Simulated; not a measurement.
Species: Fm2.5+. Configuration: [Hg] 5f(up 6, down 6) 6p(up 3, down 2.5) (fractional occupations, a model configuration).

All-electron calculation, scalar-relativistic Kohn-Sham, PBE, spin-polarised, spherical densities, point nucleus. Program: a radial shooting solver on a logarithmic mesh with Libxc functionals.

Energy parts (eV):
total: -945110.15
kinetic: 1161608.09
electron-nucleus: -2437068.50
Hartree: 345327.06
exchange-correlation: -14976.80

Orbitals (lengths in bohr, moments of r in powers of bohr; r(max) is where P^2 peaks; r(90%) holds 90 % of the orbital's charge):
orbital,occ.,eigenvalue (eV),<r^4>,r(90%),r(max)
1s up,1,-143015.5,1.227e-07,0.0224,0.006887
1s down,1,-143015.5,1.227e-07,0.0224,0.006887
2s up,1,-27650.12,0.00001610,0.0788,0.04214
2s down,1,-27650.11,0.00001610,0.0788,0.04214
2p up,3,-22165.00,0.00001625,0.0789,0.03708
2p down,3,-22164.98,0.00001625,0.0789,0.03708
3s up,1,-7175.789,0.0005670,0.191,0.1201
3s down,1,-7175.779,0.0005670,0.191,0.1201
3p up,3,-5684.056,0.0007309,0.204,0.1253
3p down,3,-5684.044,0.0007309,0.204,0.1253
3d up,5,-4567.132,0.0005719,0.193,0.1029
3d down,5,-4567.120,0.0005719,0.193,0.1029
4s up,1,-1928.249,0.01099,0.399,0.2665
4s down,1,-1928.229,0.01099,0.399,0.2665
4p up,3,-1443.527,0.01610,0.439,0.2895
4p down,3,-1443.505,0.01610,0.439,0.2895
4d up,5,-1017.952,0.01977,0.464,0.2919
4d down,5,-1017.929,0.01977,0.464,0.2919
4f up,7,-587.5345,0.02008,0.467,0.2497
4f down,7,-587.5126,0.02008,0.467,0.2497
5s up,1,-458.4826,0.1789,0.797,0.5423
5s down,1,-458.4393,0.1789,0.797,0.5423
5p up,3,-303.3684,0.3069,0.913,0.6084
5p down,3,-303.3326,0.3068,0.913,0.6084
5d up,5,-157.8261,0.5935,1.08,0.6782
5d down,5,-157.7724,0.5923,1.08,0.6782
6s up,1,-81.6112,4.351,1.77,1.138
6s down,1,-81.3029,4.343,1.77,1.137
6p up,3,-46.0384,11.76,2.28,1.391
6p down,2.5,-45.6728,11.82,2.28,1.390
5f up,6,-26.2975,4.634,1.76,0.8251
5f down,6,-26.1127,4.606,1.75,0.8243

The highest occupied level is 5f down at -26.113 eV. Summed over all electrons, <r^2> = 50.09 bohr^2, which gives a Langevin (diamagnetic) susceptibility term of -39.7 x 10^-6 cm^3/mol.

Cost: the run behind this needed 0.51 s on one thread (processor not recorded).
